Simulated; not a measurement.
Consider the redistribution: `[AlH2][SiH]([SiH3])CCl` + `N[SiH2]P` → `N[SiH]([AlH2])[SiH3]` + `P[SiH2]CCl`.

Calculated with an electronic-structure code (gas phase, PBE0-D4/def2-TZVP geometries, no zero-point term in ΔE). CCSD(T)/CBS adds triple-zeta CCSD(T) − MP2 to the extrapolated MP2 energy (def2 sets, frozen cores). DFT in def2-TZVPP. B3LYP here is the variant with VWN-RPA as its local correlation; programs differ in this. Each species was taken in one conformer, which may not be the lowest. Close contacts that the SMILES don't draw, and that count in the energies: Cl···Al 2.56 Å in `[AlH2][SiH]([SiH3])CCl`.

Problem. Is it downhill or uphill in electronic energy at CCSD(T)/CBS, and by how much? (Best estimate.)

Solution. The calculation gave: Uphill: ΔE = +35.4 kJ/mol.

Problem. What do these levels give: PBE-D4, PBE0-D4, B3LYP-D4, ωB97M-V, MP2/def2-TZVPP, SCS-MP2/def2-TZVPP, CCSD/def2-TZVPP, CCSD(T)/def2-TZVPP, HF/def2-QZVPP, HF/CBS(def2), MP2/CBS(def2), CCSD/CBS(def2)? (An estimate is asked.)

Solution. Computed: PBE-D4 35.2, PBE0-D4 36.1, B3LYP-D4 30.9, ωB97M-V 39.1, MP2/def2-TZVPP 37.6, SCS-MP2/def2-TZVPP 34.2, CCSD/def2-TZVPP 32.6, CCSD(T)/def2-TZVPP 35.4, HF/def2-QZVPP 22.8, HF/CBS(def2) 22.8, MP2/CBS(def2) 37.6, CCSD/CBS(def2) 32.6 kJ/mol.

Largest T1 diagnostic among the species: 0.013.

In def2-TZVPP, CCSD(T) changes the Hartree–Fock value by +12.3 kJ/mol (the triples alone add +2.8 kJ/mol) and MP2 changes it by +14.5 kJ/mol.

Wall-clock times of runs on species here (9 to 13 atoms): PBE-D4/def2-TZVPP single point (4 runs), 2.4 to 4.2 s each; B97M-V/def2-TZVPP single point (3 runs), 8.5 to 17 s each; MP2/def2-QZVPP single point (4 runs), 15 to 31 s each; CCSD(T)/def2-TZVPP single point (4 runs), 39 s to 7.6 min each. They ran on 2 to 4 threads of various AMD EPYC and Arm Neoverse processors. The hosts were shared, so the times are rough. The program was a development build.
